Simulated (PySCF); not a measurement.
Dy(Cp)(SH)2 at several levels of theory

Computed with PySCF 2.14.0 (density fitting, no spin-orbit coupling) at the geometry relaxed with PBE0:

```xyz
15
Dy(Cp)(SH)2 (singlet in the valence; each metal's 4f electrons, 9 of them, lie in its core potential, out of spins and levels)
Dy   -0.0486   -0.0217   -0.1464
C     0.8153    0.8927    2.1834
C    -0.5967    1.0408    2.2022
C    -1.1753   -0.2526    2.2292
C    -0.1215   -1.1998    2.2068
C     1.1090   -0.4912    2.1861
H     1.5476    1.7009    2.1775
H    -1.1436    1.9850    2.2333
H    -2.2417   -0.4783    2.2633
H    -0.2374   -2.2845    2.2426
H     2.1064   -0.9324    2.1824
S     2.2081    0.4220   -1.3581
H     1.6719    0.3733   -2.6015
S    -2.2390   -0.4702   -1.4905
H    -1.6546   -0.2841   -2.6990
```

```json
{"level": "PBE0", "basis": "Dy lcecp-1-SVP with ECP55, C def2-SVP, H def2-SVP, S def2-SVP", "state": "singlet", "HOMO (eV)": "-7.00", "gap (eV)": "5.01", "charge on Dy1 (e)": "0.82", "population of f-type functions on Dy1 (polarisation alone where 4f lies in the core)": "0.04", "dipole about the centre of mass (D)": "1.45", "largest force component (eV/Å)": "0.01"}
{"level": "TPSSh", "basis": "the same", "state": "singlet", "HOMO (eV)": "-6.39", "gap (eV)": "4.17", "charge on Dy1 (e)": "0.82", "population of f-type functions on Dy1 (polarisation alone where 4f lies in the core)": "0.04", "dipole about the centre of mass (D)": "1.53", "largest force component (eV/Å)": "0.27"}
{"level": "PBE0", "basis": "Dy lcecp-1-TZVP with ECP55, C def2-TZVP, H def2-TZVP, S def2-TZVP", "state": "singlet", "HOMO (eV)": "-7.05", "gap (eV)": "5.06", "charge on Dy1 (e)": "1.17", "population of f-type functions on Dy1 (polarisation alone where 4f lies in the core)": "0.04", "dipole about the centre of mass (D)": "1.92", "largest force component (eV/Å)": "0.34"}
```

In the lcecp rows the 4f levels are missing from HOMO and gap, and the state counts the valence alone.

Charges are Mulliken's, which hang on the basis. The relaxation used the grid (50, 194), these runs (75, 302) or, all-electron (x2c bases, spin-free X2C Hamiltonian), (99, 590).

(1) What does r2SCAN with Dy lcecp-1-SVP with ECP55, C def2-SVP, H def2-SVP, S def2-SVP give here?

No frequency check is given that shows the relaxed geometry to be a minimum. An lcecp potential fixes the number of 4f electrons, so in runs with it no electron can move into or out of that shell.

Answers

(1) state singlet, HOMO (eV) -6.16, gap (eV) 3.63, charge on Dy1 (e) 0.81, population of f-type functions on Dy1 (polarisation alone where 4f lies in the core) 0.04, dipole about the centre of mass (D) 1.28, largest force component (eV/Å) 0.21. Time: 26 s on 4 threads of Intel(R) Xeon(R) Platinum 8259CL CPU @ 2.50GHz (Skylake/Cascade Lake), on a shared host, from an already converged density.
